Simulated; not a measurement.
Q: A nucleus of charge 96.3 with 94 electrons, configuration [Rn] 5f8. Method: Dirac Kohn-Sham, LDA (Slater exchange, Perdew-Wang correlation), spin-unpolarised, spherical densities, finite nucleus; open shells are shared between the two j in proportion to 2j + 1; Fermi nuclear charge, rms radius 5.82 fm (estimated from 0.836 A^(1/3) + 0.57 fm); computed with a radial shooting solver on a logarithmic mesh with Libxc functionals. Some entries of the table are withheld. Estimate them.

orbital     occ.  eigenvalue (eV)  r(max) (bohr)
1s1/2          2        -129277.7       0.007473
2s1/2          2        -24589.17        0.04527
2p1/2          2        -23786.97        0.03183
2p3/2          4        -18977.09        0.04134
3s1/2          2        -6310.085         0.1281
3p1/2          2        -5936.026         0.1181
3p3/2          4        -4814.663         0.1369
3d3/2          4        -4217.272         0.1048
3d5/2          6        -3995.635         0.1097
4s1/2          2        -1661.682         0.2843
4p1/2          2        -1489.256         0.2795
4p3/2          4        -1189.926         0.3156
4d3/2          4              (1)         0.3025
4d5/2          6              (2)         0.3127
4f5/2          6        -497.0360         0.2626
4f7/2          8        -482.3678         0.2670
5s1/2          2        -389.7509         0.5829
5p1/2          2        -320.0242            (3)
5p3/2          4        -244.7921            (4)
5d3/2          4        -142.1781         0.7149
5d5/2          6        -130.9764         0.7385
6s1/2          2         -70.9015          1.231
6p1/2          2         -50.3815          1.336
6p3/2          4         -38.4348          1.544
5f5/2    3.42857         -21.9330         0.9079
5f7/2    4.57143         -20.5335         0.9268

A: 
(1) 4d3/2 eigenvalue (eV): -914.4209
(2) 4d5/2 eigenvalue (eV): -860.2338
(3) 5p1/2 r(max) (bohr): 0.5964
(4) 5p3/2 r(max) (bohr): 0.6696

The run behind this took 0.23 s of wall time on one thread (processor not recorded).
